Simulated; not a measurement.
`C[SiH2][Si](F)(F)F` + `[NH2][ZnH]` → `C[SiH2][Zn][NH2]` + `F[SiH](F)F` at 500 K and 1 bar (formal exchange of groups at the Si–Si bond).

Computed with an electronic-structure code on PBE0-D4/def2-TZVP structures; ΔE is electronic, products minus reactants. CCSD(T)/CBS adds triple-zeta CCSD(T) − MP2 to the extrapolated MP2 energy (def2 sets, frozen cores). Scalar relativity is left out up to krypton. One conformer a species, not always the lowest.

| species | CCSD(T)/CBS energy (Eh) | H − E (kJ/mol) | S (J/(mol·K)) |
| --- | --- | --- | --- |
| `C[SiH2][Si](F)(F)F` | -918.81998 | 223.1 | 466.6 |
| `[NH2][ZnH]` | -1834.88092 | 106.3 | 294.3 |
| `C[SiH2][Zn][NH2]` | -2164.44585 | 257.4 | 451.0 |
| `F[SiH](F)F` | -589.26725 | 75.7 | 315.5 |

H − E and S are ideal-gas, rigid-rotor, harmonic terms from PBE0-D4/def2-TZVP, for one conformer and one mirror image of each species. 1 Eh = 2625.50 kJ/mol, R = 8.31446 J/(mol·K).

Question: By hand: ΔE, ΔH, ΔS and ΔG.

Answer: ΔE = (-2164.44585) + (-589.26725) − (-918.81998) − (-1834.88092) = -0.01220 Eh = -32.0 kJ/mol. Δ(H − E) = 257.4 + 75.7 − 223.1 − 106.3 = 3.7, so ΔH = -28.3 kJ/mol. ΔS = 451.0 + 315.5 − 466.6 − 294.3 = 5.6 J/(mol·K). ΔG = -28.3 − 500 × (5.6)/1000 = -31.1 kJ/mol.

Question: By hand: the equilibrium constant, and the temperature at which ΔG would vanish if ΔH and ΔS stayed fixed.

Answer: log₁₀ K = −ΔG/(RT ln 10) = 3.2. ΔH and −TΔS have one sign here, so there is no such temperature. One of them is within its doubt of zero, so this could turn.

The number of gas molecules stays the same, so ΔS is small and ΔH decides. A doubt of 5 kJ/mol in ΔE shifts log₁₀ K by 0.5 here. Other conformers and mirror images would add mixing entropy, several J/(mol·K) or more a flexible species. Modes under 60 cm⁻¹, often nearly free rotors, make the harmonic entropy too high. These are equilibria of isolated gas molecules and say nothing of rates. Largest T1 diagnostic: 0.016 (customary marks: 0.02 for closed shells, 0.045 for open ones).

Wall-clock times of runs on species here (5 to 11 atoms): PBE0-D4/def2-TZVP relaxation (4 runs), 9 s to 2.9 min each; PBE0-D4/def2-TZVP vibrational analysis (4 runs), 24 s to 4.9 min each. They ran on 2 to 4 threads of Intel Xeon at 2.5 GHz (where recorded). Some hosts were shared, so the times are rough. The program was a development build.
